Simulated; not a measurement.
Results of a calculation; reference values are marked as such.
Task: The table gives one normalised radial function P(r) = r R(r) (large component) of Cf57+ in [Kr] 4d5 (r in bohr). Code: a radial shooting solver on a logarithmic mesh with Libxc functionals. Model: Dirac Kohn-Sham, exchange-only PBE, spin-unpolarised, spherical densities, finite nucleus; open shells fill j = l - 1/2 first; Fermi nuclear charge, rms radius 5.84 fm (estimated from 0.836 A^(1/3) + 0.57 fm).

r,P
0.0007472,0.0000
0.001088,0.0001
0.001598,0.0002
0.002327,0.0006
0.003389,0.0017
0.004936,0.0048
0.00719,0.0134
0.01056,0.0370
0.01537,0.0949
0.02239,0.2271
0.03261,0.4911
0.0475,0.9112
0.06917,1.3274
0.1016,1.2157
0.1479,0.0255
0.2154,-1.6624
0.3138,-2.0504
0.457,-0.9319
0.6709,-0.1273
0.9771,-0.0036
1.423,0.0000

Which n and l does it have? It may be an empty orbital.

Result: n = 4, l = 2: the number of nodes gives n - l - 1 = 1, the rise at small r points to l (this Dirac orbital starts outside the nucleus as r^gamma with gamma = sqrt((l + 1)^2 - (Z/c)^2) = 2.91; the j = 5/2 orbital of l + 1 starts with the same power, but with a smaller coefficient, and then steepens), and the extent must fit the shell. The curve is that of 4d5/2; the two j differ most near the nucleus, where j = l - 1/2 has the larger amplitude, and in heavy atoms j = l - 1/2 is also the more compact. 4d5/2: eigenvalue -3543.8 eV, 1 radial node at r = 0.149 bohr, <r> = 0.286 bohr, 90 % of the charge inside 0.416 bohr.

Time and hardware: the run behind this needed 0.11 s on one thread (processor not recorded).
